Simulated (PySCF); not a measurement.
C5H8O3S.
Z-matrix (Å and degrees, GFN2-xTB geometry), rows numbered from 1:
```
C 
C   1  1.3218
C   2  1.4783  1  123.98
C   3  1.5190  2  116.53  1   138.26
C   4  1.5341  3  105.91  2   139.10
O   5  1.4078  4  106.82  3   -45.69
S   6  1.6265  5  106.57  4    48.93
O   7  1.4296  3  108.13  2   127.78
O   7  1.4232  3  114.13  2    -6.08
H   1  1.0753  2  121.78  3   177.60
H   1  1.0774  2  121.70  3    -2.58
H   2  1.0810  1  120.71  3  -176.67
H   3  1.0882  2  112.39  1     6.01
H   4  1.0896  3  112.30  2   -99.40
H   4  1.0918  3  109.71  2    21.84
H   5  1.0908  4  112.55  3  -163.40
H   5  1.0970  4  110.68  3    73.14
```

Definitions: NICS(0) = −σiso at the ring centroid; NICS(1) = −σiso and NICS(1)zz = −σzz at ±1 Å along the ring normal z. Level: GIAO PBE0/pcSseg-1 (PySCF, non-relativistic, gas phase) on the GFN2-xTB geometry, one conformer.

Ring bond lengths (Å), with Mayer bond orders in brackets: C3–C4 1.519 (0.96), C4–C5 1.534 (1.03), C5–O6 1.408 (0.88), O6–S7 1.627 (0.90), S7–C3 1.855 (0.84).

Q: What do the NICS probes read (ppm)?

A: 
```csv
ring,type,NICS(0),"NICS(1), two faces","NICS(1)zz, two faces",rms pucker (Å),"centre to ring atoms, mean (Å)"
C3–C4–C5–O6–S7,5-membered ring with O and S; formal bonds all single,-7.3,-3.7 / -3.3,-3.7 / -3.3,0.19,1.32
```

Q: What do they say, and how far can they be read as aromaticity?

A: 
- C3–C4–C5–O6–S7: mean NICS(1)zz -3.5 ppm, shielded. C3, C4, C5, S7 have four or more neighbours, so the value isn't read as a sign of a π ring current.

Q: At the second NICS(1) probe listed for ring C3–C4–C5–O6–S7, 1 Å off the ring, what do the in-plane components average?

A: The isotropic value is a third of the trace: (3 × -3.3 − (-3.3))/2 = -3.3 ppm.

Q: Give the inner angles of the rings and the Hirshfeld charges of the ring atoms.

A: 
- C3–C4–C5–O6–S7: C3 102.2° (-0.033 e), C4 105.9° (-0.073 e), C5 106.8° (+0.004 e), O6 106.6° (-0.142 e), S7 96.4° (+0.549 e); sum 517.9° against 540° for a flat convex ring.

Hardware: one thread, Arm Neoverse N1 (aarch64), no GPU, shared host with 64 logical CPUs at a one-minute load of 56. Cost: 57 s, 0.89 GiB resident at most. This is the whole shielding run at PBE0/pcSseg-1, SCF included.
